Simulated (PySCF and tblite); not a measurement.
C₄H₃F₃O₂, numbered as in [CH3:1][O:2][C:3](=[O:4])[C:5]([F:6])=[C:7]([F:8])[F:9]. The ensemble was built from 90 distance-geometry starts (ETKDG and KDG, MMFF94s, GFN2-xTB) and rests on PBE0-D3(BJ)/def2-SVP geometries. Free energies are PBE0-D3(BJ)/def2-TZVP (IEF-PCM, chloroform) single points with GFN2-xTB rigid-rotor and vibrational terms (modes under about 100 cm⁻¹ blended into free rotors). Symmetry numbers and mirror images are counted. Conformers within 3 kcal/mol (GFN2-xTB free energy) were kept, 8 at most. GIAO shieldings: wB97X-D/pcSseg-1 (IEF-PCM, chloroform). Couplings: B3LYP/pcSseg-1 with pcJ-1 on H, F (gas phase; spin-dipole term only for pairs with B, N, F, Si or P). Shifts are against TMS (¹H), TMS (¹³C), CFCl3 (¹⁹F) at the same level. Codes: tblite and PySCF.

Torsions listed: C1–O2–C3–O4, O2–C3–C5–F6.

Two conformers hold nearly all the population. I: 0°, 178°; δ(C7) = 171.72 ppm. II: 0°, -1°; δ(C7) = 169.89 ppm. The average over the ensemble at 298.15 K is 170.74 ppm.

(1) What populations and free-energy difference follow from a two-state model?

Results:

(1) p(I) = (170.74 − 169.89)/(171.72 − 169.89) = 0.46, so K = p(II)/p(I) = 1.15 and G(II) − G(I) = −RT ln K = -0.08 kcal/mol. The weights computed directly are 46.2 % and 53.8 %.

Run time: the run behind this (12 atoms in its input) took 2.2 min of wall time on one thread of Arm Neoverse V2. The host was shared with other jobs, which can slow a run.
